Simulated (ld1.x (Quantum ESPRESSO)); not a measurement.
Ta: ultrasoft pseudisation with LDA (PZ), fully relativistic reference atom.

- Element: Ta
- Generator: ld1.x (Quantum ESPRESSO) 7.5
- Type: ultrasoft
- Functional: LDA (PZ)
- Relativity: fully relativistic
- Frozen core: [Xe]
- Valence charge: 19
- Reference configuration: 4f14 5d3 6s1.5 6p0 (charge +0.5)
- Partial waves: 6s (bound): rcut 2.20, rcutus 2.65 bohr; 6s channel at 3.15 Ry: rcut 2.20, rcutus 2.65 bohr; 6p (bound, empty): rcut 2.80, rcutus 3.40 bohr; 6p channel at 4.7 Ry: rcut 2.80, rcutus 3.40 bohr; 5d (bound): rcut 1.80, rcutus 2.45 bohr; 5d channel at 0.1 Ry: rcut 1.80, rcutus 2.45 bohr; 4f (bound): rcut 0.65, rcutus 0.75 bohr; 4f channel at -1.1 Ry: rcut 0.65, rcutus 0.75 bohr
- Local potential: all-electron potential smoothed inside 1.15 bohr (lloc = -1)
- Core correction: Bessel-smoothed model core, default radius (core density twice the valence density)
- Augmentation charge: PSQ, radius 0.50 bohr

Open shells are filled in proportion to 2j + 1 (rel_dist='average').

All-electron outer shells of the reference configuration (LDA (PZ), scalar-relativistic, ld1.x):

```csv
shell,level (eV),outermost node (bohr),outermost maximum (bohr)
5s,-76.68,0.54,0.98
5p,-43.05,0.58,1.13
4f,-28.42,–,0.44
6s,-8.67,1.32,2.71
5d,-7.14,0.65,1.58
6p,-4.03,1.59,3.61
```

**Question.** Does this generation succeed?

**Answer.** No. ld1.x (Quantum ESPRESSO) 7.5 stopped with "find_q: too many iterations": no Bessel wave vectors were found that match the logarithmic derivative at the chosen radius.

Time and hardware: the run behind this lasted 0.84 s of wall time on one thread (processor not recorded).
